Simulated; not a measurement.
Harmonic frequencies (cm⁻¹) at PBE0-D4/def2-TZVP from the program: 112, 155, 188, 231, 396, 451, 563, 674, 802, 871, 905, 957, 1002, 1049, 1174, 1223, 1275, 1329, 1364, 1365, 1449, 1463, 1698, 2564, 3028, 3083, 3115, 3158, 3164, 3871.

Each molecule was computed in one conformer, which needn't be the lowest.

(1) Which molecule is it?
A. `CB/C=C/O`
B. `CB1OC1C`
C. `BCC(C)=O`
D. `CC1CB1O`

Results:

(1) A.

Wall-clock times of runs on species here: PBE0-D4/def2-TZVP vibrational analysis (4 runs), 72 s to 2.6 min each. They ran on 4 threads of Intel Xeon 6975P-C (where recorded). Some shared hosts; development build.
